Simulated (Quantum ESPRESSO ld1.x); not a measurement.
Np40+, configuration [Kr] 4d10 4f7. All-electron calculation, Dirac Kohn-Sham, LDA (Slater exchange, Perdew-Zunger correlation), spin-unpolarised, spherical densities, point nucleus; open shells are shared between the two j in proportion to 2j + 1. Program: ld1.x of Quantum ESPRESSO 7.5. Some entries of the table are withheld. Estimate them.

orbital  occ.  eigenvalue (Ry)  <1/r> (bohr^-1)
1s1/2       2         -8851.33            125.4
2s1/2       2         -1753.29            31.77
2p1/2       2         -1695.45            31.65
2p3/2       4         -1398.49            23.08
3s1/2       2         -528.149            11.58
3p1/2       2         -502.053              (1)
3p3/2       4         -432.862              (2)
3d3/2       4         -391.998              (3)
3d5/2       6         -378.011              (4)
4s1/2       2         -211.349            5.165
4p1/2       2         -199.582            5.065
4p3/2       4         -179.540            4.292
4d3/2       4              (5)              (6)
4d5/2       6              (7)              (8)
4f5/2       3         -133.747            3.794
4f7/2       4         -132.621            3.737
5s1/2       0              (9)            2.726
5p1/2       0         -105.734            2.661
5p3/2       0         -98.2106            2.369

Answer. 
(1) 3p1/2 <1/r> (bohr^-1): 11.47
(2) 3p3/2 <1/r> (bohr^-1): 9.203
(3) 3d3/2 <1/r> (bohr^-1): 9.100
(4) 3d5/2 <1/r> (bohr^-1): 8.649
(5) 4d3/2 eigenvalue (Ry): -161.049
(6) 4d3/2 <1/r> (bohr^-1): 4.150
(7) 4d5/2 eigenvalue (Ry): -157.168
(8) 4d5/2 <1/r> (bohr^-1): 3.995
(9) 5s1/2 eigenvalue (Ry): -111.118

The run behind this took 1.4 s (wall time) on one thread (processor not recorded).
